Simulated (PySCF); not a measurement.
F4Te, charge +2, singlet, at a GFN2-xTB geometry of the parent state (a state made from the parent by changing its charge) (all electrons, no relativity).

The PySCF input:
```python
from pyscf import gto, scf, dft

mol = gto.Mole()
mol.atom = '''
    Te   -0.00525174   -0.00164746    0.34667291
    F     1.02454800    1.41419135   -0.47863460
    F     1.41932470   -1.01478931   -0.48419716
    F    -1.00937631   -1.40943202   -0.52286492
    F    -1.40415301    1.01954865   -0.51730235
'''
mol.basis = 'sto-3g'
mol.charge = 2
mol.verbose = 3
mol.build()

mf = dft.RKS(mol)
mf.xc = 'pbe0'
mf.kernel()
```

Q: What HOMO-LUMO gap does PySCF with PBE0/STO-3G give?

A: 2.48 eV

Q: What is the computed total energy (PBE0/STO-3G)?

A: -6941.1570 Eh

Q: Estimate the nuclear repulsion energy that PBE0/STO-3G returns for this input.

A: 606.1169 Eh
